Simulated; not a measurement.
Reactions of C₂H₈N₂O₂W, SMILES `C[O][W](=[NH])(=[NH])[O]C`.

Program: an electronic-structure code. Geometries: PBE0-D4/def2-TZVP. ΔE: electronic, gas phase. CCSD(T)/CBS is the MP2 limit (def2-TZVPP, def2-QZVPP) plus CCSD(T) − MP2 in def2-TZVPP, frozen cores. This one scheme is used for every species. Double bonds are as drawn, so ΔE can hold a change between cis and trans. DFT in def2-TZVPP. def2 core potentials past Kr. For Ge, Se, Sn, W outer-core shells are correlated without core-valence functions, which leaves a few kJ/mol of doubt a bond. Scalar relativity is left out up to krypton. Each species was taken in one conformer, which may not be the lowest.

```csv
reaction,B2PLYP (kcal/mol),CCSD(T)/CBS(def2) (kcal/mol)
`C[O][W](=[NH])(=[NH])[O]C` + `Cl[SiH2][SeH]` → `C[O][W](=[NH])(=[NH])[Cl]` + `CO[SiH2][SeH]`,-9.0,-8.5
`C[O][W](=[NH])(=[NH])[O]C` + `CC(=N)O` → `C[O][W](=[NH])(=[NH])[OH]` + `COC(C)=N`,-0.6,-1.3
`C[O][W](=[NH])(=[NH])[O]C` + `[CH3][Ge]([NH2])([Cl])[Cl]` → `C[O][W](=[NH])(=[NH])[Cl]` + `C[O][Ge]([CH3])([NH2])[Cl]`,-1.6,-2.0
`C[O][W](=[NH])(=[NH])[O]C` + `[NH2][GeH2][F]` → `[CH3][GeH]([NH2])[F]` + `C[O][W](=[NH])(=[NH])[OH]`,-20.9,-22.7
`C[O][W](=[NH])(=[NH])[O]C` + `[Cl][Al]([Cl])[SeH]` → `C[Se][Al]([Cl])[Cl]` + `C[O][W](=[NH])(=[NH])[OH]`,-8.7,-9.9
`C[O][W](=[NH])(=[NH])[O]C` + `C[Se]C=N` → `C/N=C\[Se]C` + `C[O][W](=[NH])(=[NH])[OH]`,-8.9,-10.0
`C[O][W](=[NH])(=[NH])[O]C` + `N=CCl` → `C/N=C/Cl` + `C[O][W](=[NH])(=[NH])[OH]`,-7.2,-7.6
`C[O][W](=[NH])(=[NH])[O]C` + `[OH][SnH]([Cl])[Cl]` → `C[O][W](=[NH])(=[NH])[OH]` + `C[O][SnH]([Cl])[Cl]`,2.0,1.1
```

Largest T1 diagnostic: 0.020, for `C[O][W](=[NH])(=[NH])[OH]`.

Wall times of runs on species here (5 to 15 atoms): PBE0-D4/def2-TZVPP single point (19 runs), 1.2 to 13 s each on 2 to 4 threads, plus one NVIDIA H100 GPU for 3 of the runs; PBE0-D4/def2-TZVP vibrational analysis (14 runs), 28 s to 3.4 min each on 2 to 4 threads, plus one NVIDIA H100 GPU for one of the runs. They ran on various AMD EPYC, Arm Neoverse and Intel Xeon processors (where recorded). Some hosts and some GPUs were shared with other jobs. The program was a development build.
